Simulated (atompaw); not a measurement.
PBEsol PAW (atompaw) dataset for berkelium (Bk), scalar-relativistic all-electron reference.

The input file (atompaw 4.2.0.5):

```
Bk 97
GGA-PBESOL scalarrelativistic loggrid 2001 logderivrange -6 5 276
7 7 6 5 0 0
7 1 0
6 2 0
5 3 9
0 0 0
c
c
c
c
c
v
v
c
c
c
c
v
v
c
c
c
v
c
v
3
3.00 2.65 2.25 2.90
n
n
y
0.3
n
y
0.1
n
bloechl sinc
4 0 troulliermartins
PWSCFOUT
UPFDX 0.0125d0 UPFXMIN -7.d0 UPFZMESH 97.d0
END
```

Command:

```bash
atompaw < Bk.input > Bk.log
```

Resulting log (summary file):

```
Completed calculations for Bk (AE)

 Exchange-correlation type: GGA, Perdew-Burke-Ernzerhof modified (PBEsol)

 Radial integration grid is logarithmic
 r0 =   7.1773326E-05 h =   6.9620126E-03   n =      2001 rmax =   8.0000000E+01

 Scalar relativistic calculation

 AEatom converged in  37 iterations
   nz     =  97.00
   delta  =       3.244806818472E-15

 All Electron Orbital energies:
  n  l      occupancy      energy
  1  0      2.0000000E+00 -9.7260934E+03
  2  0      2.0000000E+00 -1.8562621E+03
  3  0      2.0000000E+00 -4.7647525E+02
  4  0      2.0000000E+00 -1.2503132E+02
  5  0      2.0000000E+00 -2.8349415E+01
  6  0      2.0000000E+00 -4.0082072E+00
  7  0      2.0000000E+00 -2.9170183E-01
  2  1      6.0000000E+00 -1.5093738E+03
  3  1      6.0000000E+00 -3.8148852E+02
  4  1      6.0000000E+00 -9.4107056E+01
  5  1      6.0000000E+00 -1.8541085E+01
  6  1      6.0000000E+00 -1.7480572E+00
  7  1      0.0000000E+00 -6.3232798E-02
  3  2      1.0000000E+01 -3.0629506E+02
  4  2      1.0000000E+01 -6.5502250E+01
  5  2      1.0000000E+01 -8.9178777E+00
  6  2      0.0000000E+00 -6.7537847E-02
  4  3      1.4000000E+01 -3.6018175E+01
  5  3      9.0000000E+00 -2.6479407E-01

 Total energy
   Total                    :   -64139.75361134285777

 ---
 Completed calculations for Bk (SC)

 Exchange-correlation type: GGA, Perdew-Burke-Ernzerhof modified (PBEsol)

 Radial integration grid is logarithmic
 r0 =   7.1773326E-05 h =   6.9620126E-03   n =      2001 rmax =   8.0000000E+01

 Scalar relativistic calculation

 SCatom converged in   6 iterations
   nz     =  97.00
   delta  =       9.379938186611E-15

 Valence Electron Orbital energies:
  n  l      occupancy      energy
   6  0      2.0000000E+00 -4.0082072E+00
   7  0      2.0000000E+00 -2.9170183E-01
   6  1      6.0000000E+00 -1.7480572E+00
   7  1      0.0000000E+00 -6.3232798E-02
   6  2      0.0000000E+00 -6.7537846E-02
   5  3      9.0000000E+00 -2.6479406E-01

 Total energy
   Total                    :   -64139.75361132284161
   Valence                  :    -1211.53552302731646

 PAW parameters:
       lmax =            3
         rc =    3.0128780282955314
        irc =         1530
   rc_shape =    2.6580064059947373
    rc_vloc =    2.2647070014892208
    rc_core =    2.9098015142165630
   Vloc: Norm-conserving Troullier-Martins with l= 4;e=   0.0000E+00
   Projector type: Bloechl + Gram-Schmidt ortho.
   Sinc^2 compensation charge shape zeroed at   2.6580E+00

 Number of basis functions     8
 No.   n  nodes  l      Energy         Cp coeff         Occ
  1    6    5    0   -0.4008207E+01 -0.8325425E+01  0.2000000E+01
  2    7    6    0   -0.2917018E+00 -0.9482531E+01  0.2000000E+01
  3    6    4    1   -0.1748057E+01 -0.6908160E+01  0.6000000E+01
  4    7    5    1   -0.6323280E-01 -0.8601549E+01  0.0000000E+00
  5    6    3    2   -0.6753785E-01 -0.4945555E+01  0.0000000E+00
  6  999    4    2    0.3000000E+00  0.7594680E+01  0.0000000E+00
  7    5    1    3   -0.2647941E+00  0.4685892E+01  0.9000000E+01
  8  999    2    3    0.1000000E+00  0.6256244E+01  0.0000000E+00

 Eigenvalues of overlap operator (in the basis of projectors):
    1        1.06521315E-02
    2        3.29176608E-02
    3        1.34649214E-01
    4        8.11462250E-01
    5        9.46153073E-01
    6        6.44326656E+00
    7        7.41493106E+00
    8        1.18364315E+01

 Orbital leakage outside PAW augmentation regions
   orb  is_core?  %out_of_sphere
   1 0    T           0.00
   2 0    T           0.00
   3 0    T          -0.00
   4 0    T          -0.00
   5 0    T           0.00
   6 0    F           0.20
   7 0    F          74.01
   2 1    T           0.00
   3 1    T          -0.00
   4 1    T          -0.00
   5 1    T           0.00
   6 1    F           2.81
   7 1    F          95.74
   3 2    T          -0.00
   4 2    T           0.00
   5 2    T           0.00
   6 2    F          58.58
   4 3    T           0.00
   5 3    F           2.20

 Summary of PAW energies
   Total valence energy     :  -1211.53552210552198
   Smooth energy            :   -205.38367347630285
   One center               :  -1006.15184862921922
   Smooth kinetic           :    105.31970760642690
   Vloc energy              :   -267.38537142124244
   Smooth exch-corr         :    -54.00987188693201
   One-center xc            :   -971.39813811099600
```

The run took about 21 s on one core of a shared server CPU.
